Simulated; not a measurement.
A set of 12 reactions (substitution), with CCSD(T)/CBS values in kJ/mol:

```tsv
reaction	ΔE
`FC(F)(F)S` + `[OH][SnH2][F]` → `[F][SnH2][O]C(F)(F)F` + H₂S	-51.9
`CC(C)[SiH3]` + `[OH][Sn][Cl]` → `CC(C)[O][Sn][Cl]` + SiH₄	44.8
`CCCCc1ccccc1` + HCl → `Clc1ccccc1` + `CCCC`	26.2
`CC1(C)CO1` + `C=CS` → `C=CSC` + `CC1CO1`	22.6
`[CH3][Sb]([NH2])[SiH3]` + H–F → `CF` + `[NH2][SbH][SiH3]`	88.1
`C#COCC` + `NCN` → `C#CNCN` + `CCO`	-33.3
`OCS` + `CCN` → `CCNCS` + H₂O	-35.2
`COC(=O)O` + `C[AsH][SiH3]` → `C[As](C)[SiH3]` + `O=C(O)O`	-58.4
`CO[Si](C)(N)Cl` + `[SiH3]O[SiH2]S` → `CS[SiH2]O[SiH3]` + `C[Si](N)(O)Cl`	-43.5
`CC1=NC1C` + `NC=[Se]` → `CNC=[Se]` + `CC1C=N1`	46.5
`C[SiH2]Br` + H–F → `CF` + `[SiH3]Br`	108.0
`NCC=C=O` + `OCS` → `NCSCO` + `C=C=O`	-22.1
```

Isolated molecules relaxed with PBE0-D4/def2-TZVP; ΔE leaves out vibrations. CCSD(T)/CBS adds triple-zeta CCSD(T) − MP2 to the extrapolated MP2 energy (def2 sets, frozen cores). This one scheme is used for every species. Functionals use def2-TZVPP. B3LYP here is the variant with VWN-RPA as its local correlation; programs differ in this. Elements past krypton have def2 core potentials. For As, Br, Sb, Se, Sn outer-core shells are correlated without core-valence functions, which leaves a few kJ/mol of doubt a bond. Scalar relativity is left out up to krypton. Each species was taken in one conformer, which may not be the lowest.

Question: Give the mean, mean absolute and largest difference (level minus CCSD(T)/CBS, kJ/mol) for: PBE-D4, r2SCAN-D4, PBE0-D4, B2PLYP, PBE, r2SCAN, B3LYP, SCS-MP2/def2-TZVPP, CCSD/def2-TZVPP, CCSD(T)/def2-TZVPP, HF/def2-QZVPP, MP2/def2-QZVPP, HF/CBS(def2), MP2/CBS(def2). (Best estimate.)

Answer: the program gave:
| level | mean | mean absolute | largest |
| --- | --- | --- | --- |
| PBE-D4 | -2.3 | 6.0 | -14.2 |
| r2SCAN-D4 | -2.4 | 5.5 | -16.3 |
| PBE0-D4 | -1.8 | 3.9 | -13.2 |
| B2PLYP | -2.0 | 5.9 | -17.9 |
| PBE | -2.3 | 8.4 | -20.7 |
| r2SCAN | -2.4 | 6.2 | -18.0 |
| B3LYP | -3.0 | 10.1 | -29.8 |
| SCS-MP2/def2-TZVPP | -0.9 | 2.6 | -7.1 |
| CCSD/def2-TZVPP | -0.6 | 4.7 | -12.1 |
| CCSD(T)/def2-TZVPP | -0.7 | 3.3 | -7.8 |
| HF/def2-QZVPP | -4.1 | 15.0 | -41.1 |
| MP2/def2-QZVPP | 0.7 | 4.2 | 11.1 |
| HF/CBS(def2) | -4.0 | 15.0 | -41.1 |
| MP2/CBS(def2) | 0.9 | 5.4 | 14.4 |

The largest T1 diagnostic in the set is 0.017, for `NC=[Se]` (customary mark 0.02).

CCSD(T)/CBS is a level of theory with its own doubt, and the functionals carry their triple-zeta basis error, so these figures describe this set and don't rank the functionals.

Wall times of runs on species here (2 to 24 atoms): PBE-D4/def2-TZVPP single point (45 runs), 0.2 to 6 s each on 2 to 6 threads, plus one NVIDIA H100 GPU for 4 of the runs; r2SCAN-D4/def2-TZVPP single point (45 runs), 0.45 to 9 s each on 2 to 6 threads, plus one NVIDIA H100 GPU for 4 of the runs; MP2/def2-QZVPP single point (35 runs), 3.5 to 40 s each on 2 to 6 threads, plus one NVIDIA H100 GPU for 6 of the runs; PBE0-D4/def2-TZVP vibrational analysis (32 runs), 0.8 s to 4.4 min each on 2 to 4 threads, plus one NVIDIA H100 GPU for one of the runs. They ran on various AMD EPYC, Arm Neoverse and Intel Xeon processors (where recorded). Some hosts and some GPUs were shared with other jobs. The program was a development build.
